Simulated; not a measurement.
Input (LC-wPBE/def2-TZVPD):

Input:
```yaml
crystal:
  periodic: [false, false, false]
  atoms:
    - {symbol: Si, position_ang: [1.53523423, -1.06890713, 0.05862114]}
    - {symbol: I, position_ang: [-0.46260465, 0.35472738, -0.01782576]}
    - {symbol: H, position_ang: [1.47008769, -1.91189127, 1.27975967]}
    - {symbol: H, position_ang: [1.55467962, -1.92396005, -1.15569020]}
basis:
  gaussian:
    orbitals: def2-TZVPD
hamiltonian:
  xc: {name: LC-wPBE}
magnetization: {spin_polarized: true, initial_magnetization: 1}
output: {forces: true}
```

Output:

```
Functional definition: LC-wPBE
integrals: 0.05 GiB planned
791 factors; their error is unknown
integrals: 0.08 GiB planned
344 factors; integrals over basis functions are off by at most 6.3e-5 eV
mean field: 0.55 GiB planned
mean field evaluation 1: about -16009.0061 eV, gradient 6.3e0 eV
mean field evaluation 2: about -16009.3980 eV, gradient 3.6e0 eV
mean field evaluation 4: about -16009.5020 eV, gradient 5.4e-1 eV
mean field evaluation 8: about -16009.5088 eV, gradient 1.1e-1 eV
mean field evaluation 16: about -16009.4951 eV, gradient 1.8e-3 eV
mean field -16009.49506246 eV, -588.3380919198 hartree, gradient 2.2e-5 eV, S^2 0.754646; 0 other end points of the search recorded, 0 dependent functions left out
the calculation of the forces begins
reference -16009.49506246 eV, -588.3380919201 hartree; 21, 20 occupied and 99, 100 virtual orbitals, 791 factors
Total energy: -16009.49506246 eV, -588.3380919201 hartree
Atom 0 at     1.535234    -1.068907     0.058621 Å, force    -0.462264     0.142348    -0.016762 eV/Å
Atom 1 at    -0.462605     0.354727    -0.017826 Å, force     0.418161    -0.280816     0.015916 eV/Å
Atom 2 at     1.470088    -1.911891     1.279760 Å, force     0.023713     0.068997    -0.047399 eV/Å
Atom 3 at     1.554680    -1.923960    -1.155690 Å, force     0.020391     0.069471     0.048245 eV/Å
Dipole moment:     0.184000    -0.148683     0.007128 e Å
```

It need not be the lowest isomer of its formula.
